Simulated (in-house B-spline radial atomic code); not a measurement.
Results of a calculation; reference values are marked as such.
C6 from the polarisability at imaginary frequency: the lawrencium ion Lr⁺

BHandHLYP linear response of the closed shell [Rn] 5f14 7s2, from an all-electron radial atomic-structure program (B-spline basis); scalar-relativistic (spin-free one-electron X2C), finite nucleus, no spin-orbit coupling; shells from n = 5 respond.

The dispersion coefficient of two like species is C6 = (3/π) ∫ α(iu)² du from 0 to ∞.

| u (hartree) | α(iu) (bohr³) |
| --- | --- |
| 0 | 51.53 |
| 0.0849 | 45.57 |
| 0.198 | 30.97 |
| 0.339 | 19.06 |
| 0.566 | 10.93 |
| 0.849 | 7.067 |
| 1.27 | 4.63 |
| 1.98 | 2.854 |
| 2.83 | 1.872 |
| 4.24 | 1.11 |
| 7.07 | 0.5288 |
| 14.1 | 0.1686 |

Task: Fit one oscillator, α(iu) = α(0)/(1 + u²/ω²), through u = 0.198 and estimate C6.

Result: From α(0)/α(iu) − 1 = 51.53/30.97 − 1 = 0.6639, ω = u/√0.6639 = 0.2430 hartree (6.6 eV). London's formula gives C6 = (3/4) α(0)² ω = 0.75 × 51.53² × 0.2430 = 484 hartree·bohr⁶, and the oscillator holds f = α(0) ω² = 3.04 electrons, of a sum of oscillator strengths of 46.5.

Task: How does that compare with the full integral?

Result: The program's quadrature over all excitations gives C6 = 537.4, so the single oscillator is off by -9.9 %. At the last point the fit gives α = 0.0153 against 0.169: higher excitations, and deeper shells where there are any, keep the true curve higher at large u.

Cost: the run behind this took 3.2 s of wall time on one thread of Intel Xeon Platinum 8259CL (Skylake/Cascade Lake). The host was shared with other jobs, which can slow a run.
